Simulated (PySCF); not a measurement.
H4Si2, charge +1, doublet, at a GFN2-xTB geometry (a state made from the parent by changing its charge; the spin is typed, not shown lowest).

Input for PySCF:
```python
from pyscf import gto, scf, cc

mol = gto.Mole()
mol.atom = '''
    Si   -0.16616702    1.07796466    0.62002792
    H     0.06478625    2.52939845    0.75560368
    Si    0.13180641   -0.97390264   -0.53199956
    H     0.93583729   -0.94240197   -1.75786354
    H    -1.28013849   -1.29759961   -0.77854108
    H     0.76056340   -1.74626515    0.54840391
'''
mol.basis = '6-31g'
mol.charge = 1
mol.spin = 1
mol.verbose = 4
mol.build()

mf = scf.UHF(mol)
mf.kernel()

mycc = cc.CCSD(mf)
mycc.level_shift = 0.2
mycc.kernel()
print('E(CCSD) = %.10f' % mycc.e_tot)
mf.analyze()
```

Q: What does this run give for the nuclear repulsion energy, number of basis functions, MP2 correlation energy, SCF-reference <S^2>, total energy, coupled-cluster correlation energy (without the perturbative part)?

A: 
nuclear repulsion energy: 74.1006 Eh
number of basis functions: 34
MP2 correlation energy: -0.0907 Eh
SCF-reference <S^2>: 0.753
total energy: -579.8626 Eh
coupled-cluster correlation energy (without the perturbative part): -0.1222 Eh

These values belong to the state on which the SCF converged, which isn't shown to be the lowest.
